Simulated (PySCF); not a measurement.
Here is a job for PySCF.
```python
from pyscf import gto, scf, mcscf, mrpt
import numpy

mol = gto.M(
    atom='''
As   -0.000000   -0.000000   -1.047071
As    0.000000    0.000000    1.884728
''',
    basis='sto-3g',
    charge=0,
    spin=0,
    verbose=3,
)

mf = scf.RHF(mol)
mf.kernel()
mc = mcscf.CASSCF(mf, 3, 2)
mc.fix_spin_(ss=0.0)
mc.kernel()
occ = numpy.linalg.eigvalsh(mc.fcisolver.make_rdm1(mc.ci, mc.ncas, mc.nelecas))[::-1]
ss = mc.fcisolver.spin_square(mc.ci, mc.ncas, mc.nelecas)[0]
print('natural occupations', occ.round(4), ' <S^2>', round(ss, 4))
e2 = mrpt.NEVPT(mc).kernel()
print('E(NEVPT2) = %.10f' % (mc.e_tot + e2))
```

Question: What SCF-reference dipole moment does CASSCF(2,3)+NEVPT2/STO-3G (PySCF) give?

Answer: 0.00 D

Question: Give the SCF-reference HOMO energy at the level CASSCF(2,3)+NEVPT2/STO-3G.

Answer: -3.26 eV

Question: What is the computed nuclear repulsion energy (CASSCF(2,3)+NEVPT2/STO-3G)?

Answer: 196.5599 Eh

Question: Predict the SCF-reference Mulliken (on the basis functions themselves) charges in atom order from CASSCF(2,3)+NEVPT2/STO-3G.

Answer: As1 0.00, As2 0.00
